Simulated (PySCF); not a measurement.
Job file and geometry (Å, from GFN2-xTB) of an NMR shielding run on SMILES C[P](C)[GeH3], C2H9GeP, GIAO PBE0/pcSseg-1 NMR shielding, non-relativistic, gas phase (PySCF); density fitting, a coarse starting grid and PySCF grid level 2 are the driver's defaults:

```
$ OMP_NUM_THREADS=1 python probes_run.py task.json out

{"job": {"kind": "nmr", "xc": "PBE0", "basis": "pcSseg-1"}, "charge": 0, "multiplicity": 1}
C     -0.401777     1.577258    -0.459336
P     -0.288810    -0.214354    -0.926896
C     -1.431997    -0.903567     0.361272
Ge     1.706177    -0.682947     0.164428
H     -1.380052     1.955101    -0.753270
H     -0.266164     1.728805     0.610215
H      0.359079     2.133886    -1.003499
H     -2.454662    -0.633394     0.101915
H     -1.352647    -1.989176     0.360546
H     -1.202860    -0.524422     1.355814
H      2.018379    -2.150816     0.189225
H      2.891834    -0.050541    -0.504167
H      1.799111    -0.245347     1.607434
```

Question: Write the output of this run.

Answer: 
```
coarse grid: 46440 points
cycle   1  E = -2499.1826555825  dE = -6.049e-01  |g| = 8.768e-01  |ddm| = 3.195e+00
cycle   2  E = -2499.1596778796  dE =  2.298e-02  |g| = 8.768e-01  |ddm| = 8.623e-01
cycle   3  E = -2499.2410319442  dE = -8.135e-02  |g| = 9.098e-02  |ddm| = 5.822e-01
cycle   4  E = -2499.2426167592  dE = -1.585e-03  |g| = 2.122e-02  |ddm| = 1.243e-01
cycle   5  E = -2499.2427653828  dE = -1.486e-04  |g| = 2.969e-03  |ddm| = 3.285e-02
cycle   6  E = -2499.2427670300  dE = -1.647e-06  |g| = 9.765e-04  |ddm| = 3.789e-03
final grid: 95728 points
cycle   7  E = -2499.2427520002  dE = -3.525e-08  |g| = 1.044e-03  |ddm| = 2.254e-03
cycle   8  E = -2499.2427519632  dE =  3.701e-08  |g| = 1.233e-03  |ddm| = 1.851e-03
cycle   9  E = -2499.2427522179  dE = -2.547e-07  |g| = 7.789e-05  |ddm| = 8.980e-04
cycle  10  E = -2499.2427522195  dE = -1.585e-09  |g| = 7.423e-06  |ddm| = 1.096e-04
cycle  11  E = -2499.2427522195  dE = -1.864e-11  |g| = 1.786e-06  |ddm| = 1.084e-05
converged SCF energy = -2499.2427522195

GIAO shielding tensors (ppm)
atom      isotropic    diamagn.    paramagn.     s11        s22        s33       span
  0 C      173.158     253.132     -79.974    161.306    172.459    185.709     24.402
  1 P      452.412     966.215    -513.803    406.559    469.262    481.415     74.856
  2 C      173.150     253.107     -79.956    161.285    172.464    185.702     24.417
  3 Ge    1565.436    2757.176   -1191.741   1420.457   1551.899   1723.951    303.494
  4 H       30.379      30.261       0.119     25.519     27.160     38.459     12.941
  5 H       30.546      31.712      -1.166     25.542     29.638     36.460     10.917
  6 H       30.452      30.610      -0.157     25.515     27.808     38.034     12.520
  7 H       30.379      30.230       0.149     25.513     27.161     38.463     12.950
  8 H       30.453      30.558      -0.105     25.516     27.809     38.033     12.517
  9 H       30.548      31.681      -1.133     25.551     29.632     36.460     10.909
 10 H       28.129      29.738      -1.608     21.571     22.644     40.172     18.601
 11 H       28.128      29.737      -1.608     21.570     22.642     40.173     18.603
 12 H       28.281      29.821      -1.540     22.128     23.370     39.345     17.217
```

Relativistic effects, spin–orbit coupling among them, are left out; they matter for Ge and for the light atoms bonded to it.

Size and cost of the density-fitted run: 144 basis functions, 14 s wall time on 1 thread of an Arm Neoverse V1, shared host; peak memory 0.66 GiB.
